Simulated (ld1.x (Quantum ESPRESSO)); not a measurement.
Scattering properties, PAW potential for Lu

| Item | Value |
| --- | --- |
| Element | lutetium |
| Generator | ld1.x (Quantum ESPRESSO) 7.5 |
| Type | PAW |
| Functional | PBE |
| Relativity | fully relativistic |
| Frozen core | [Kr] 4d10 |
| Valence charge | 25 |
| Reference configuration | 4f14 5s2 5p6 5d1 6s2 6p0 |
| Partial waves | 5s (bound): rcut 1.85, rcutus 2.25 bohr; 6s (bound): rcut 1.85, rcutus 2.25 bohr; 5p (bound): rcut 2.45, rcutus 3.00 bohr; 6p (bound, empty): rcut 2.45, rcutus 3.00 bohr; 5d (bound): rcut 2.65, rcutus 3.65 bohr; 5d channel at 0.8 Ry: rcut 2.65, rcutus 3.65 bohr; 4f (bound): rcut 0.95, rcutus 1.30 bohr; 4f channel at 0.2 Ry: rcut 0.95, rcutus 1.30 bohr |
| Local potential | all-electron potential smoothed inside 1.90 bohr (lloc = -2) |
| Core correction | Bessel-smoothed model core inside 1.30 bohr |
| Augmentation charge | PSQ, inside the norm-conserving radii |

Open shells are filled in proportion to 2j + 1 (rel_dist='average').

The phase is arctan(r·u′/u) with u = r·R(r), unwrapped; energies in Ry, scanned from -6 to 5 Ry. A pole is an energy at which the radial function vanishes at the test radius. The pseudo phase is shifted by a multiple of π to meet the all-electron one at the reference energy, and phase errors are pseudo minus all-electron; the curves can meet again beyond the range given. Levels narrower than the energy grid can be missing from the lists of poles.

Task: For each channel, where are the poles, and over which energies does the pseudopotential scatter like the atom?

Result:

```tsv
channel	radius (bohr)	reference energy (Ry)	poles, all-electron	poles, pseudo	unbroken range about the reference energy with phases within 0.05 rad	phase error 1 Ry above the reference energy (rad)
s	3.93	-0.34	-4.47, 0.28, 3.94	-4.47, 0.27, 3.83	below 1.6	-0.002
p1/2	3.93	-0.12	-2.69, 0.91, 4.76	-2.69, 0.89, 4.16	below 1.8	-0.006
p3/2	3.93	-0.09	-2.17, 1.12	-2.17, 0.35, 4.22	-0.2 to 0.0	-0.947
d3/2	3.93	-0.14	0.05, 2.53	0.05, 2.31	below 2.6	-0.000
d5/2	3.93	-0.12	0.10, 2.60	0.68	-0.2 to 0.0	+0.105
f5/2	3.93	-0.77	-0.77, 1.92, 4.97	-0.77, 1.92, 4.98	the whole range	+0.000
f7/2	3.93	-0.66	-0.65, 1.93, 5.00	-0.65, 1.93	below 3.3	+0.000
```

The ghost test of this file was not conclusive.

Phases in the s channel:

```
E (Ry)  all-electron  pseudo
 -6.00         1.462   1.462
 -5.48         1.457   1.457
 -4.96         1.450   1.450
 -4.44        -1.697  -1.697
 -3.92        -1.709  -1.709
 -3.40        -1.721  -1.721
 -2.88        -1.737  -1.737
 -2.36        -1.760  -1.760
 -1.84        -1.796  -1.797
 -1.32        -1.868  -1.868
 -0.80        -2.107  -2.107
 -0.28        -4.151  -4.151
  0.24        -4.699  -4.700
  0.76        -4.847  -4.849
  1.28        -5.030  -5.040
  1.80        -5.938  -6.084
  2.32        -7.487  -7.522
  2.84        -7.715  -7.729
  3.36        -7.799  -7.809
  3.88        -7.849  -7.859
  4.40        -7.890  -7.902
  4.92        -7.934  -7.952
```

Time and hardware: the calculation behind this needed 4.8 s of wall time on one thread (processor not recorded).
